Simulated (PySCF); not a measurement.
**Two-component Hartree-Fock for Hs⁶²⁺ (hassium, charge +62)**

Start: [Kr] 4d10. Calculated with PySCF 2.14 in an uncontracted even-tempered set (16 s from 11 bohr⁻², ratio 2.8; 14 p from 15 bohr⁻², ratio 2.8; 9 d from 15 bohr⁻², ratio 2.8; 3 f from 62 bohr⁻², ratio 3): generalised Hartree-Fock with the X2C-1e Hamiltonian and a Gaussian nucleus; one run each with spin-orbit coupling (SO) switched off, then screened by Boettger's factors.

```csv
spinor shell,electrons,"ε, spin-free (eV)","ε, screened SO (eV)",weight of nominal j (screened SO),"rms radius, screened SO (bohr)"
1s1/2,2,-177846.7,-177610.9,1.000,0.0116
2s1/2,2,-38538.3,-38462.9,1.000,0.0476
2p1/2,2,-30655.7,-37412.0,1.000,0.0390
3s1/2,2,-12819.5,-12794.9,1.000,0.122
3p1/2,2,-10664.7,-12313.5,1.000,0.114
3p3/2,4,-10664.7,-10140.3,1.000,0.137
3d3/2,4,-9209.4,-9438.2,1.000,0.117
3d5/2,6,-9209.4,-9045.3,1.000,0.123
4s1/2,2,-5741.7,-5733.4,1.000,0.251
4p1/2,2,-4964.0,-5508.6,1.000,0.248
4p3/2,4,-4964.0,-4788.0,1.000,0.289
4d3/2,4,-4394.4,-4470.5,1.000,0.271
4d5/2,6,-4394.4,-4339.6,1.000,0.281
```

**Question.** Where does 2p3/2 lie, and what is the 2p spin-orbit splitting (screened SO)?

**Answer.** At -28610.4 eV, 8801.6 eV above 2p1/2.

| quantity | spin-free | screened SO |
| --- | --- | --- |
| E (hartree) | -39499.03644 | -39775.07391 |
| M_J | 0 | 0 |
| ⟨J²⟩ | 0.000 | 0.000 |
| ⟨L²⟩ | 0.000 | 0.527 |
| ⟨S²⟩ | 0.000 | 0.527 |

Breit and QED terms are absent; they matter most for the inner s and p1/2 levels.

Densities and radii are taken from the X2C orbitals without a picture-change correction, which distorts them close to the nucleus.

Without spin-orbit coupling the j labels of p, d and f shells carry no meaning; the spin-free column gives the mean over the occupied spinors of each nl shell.
